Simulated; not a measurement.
Task: Name a neutral molecule of C, N and H with size of the dipole moment (PBE/def2-TZVPP) between 4.00 and 4.30 D and LUMO energy (PBE0/def2-TZVPP) between 0.25 and 0.55 eV (PBE0-D4/def2-TZVP geometry).

Result: `CC(C)C#N` (4.05 D, 0.52 eV); `CCC#N` (4.03 D, 0.51 eV); `N#CC1CCCC1` (4.10 D, 0.45 eV). Other molecules can fit too; these were computed, each in one conformer that needn't be the lowest.

Wall times of runs on species here: PBE0-D4/def2-TZVP vibrational analysis (3 runs), 55 s to 4.1 min each. They ran on 2 to 4 threads of various AMD EPYC, Arm Neoverse and Intel Xeon processors, plus one NVIDIA H100 GPU for one of the runs. Shared hosts and GPUs; development build.
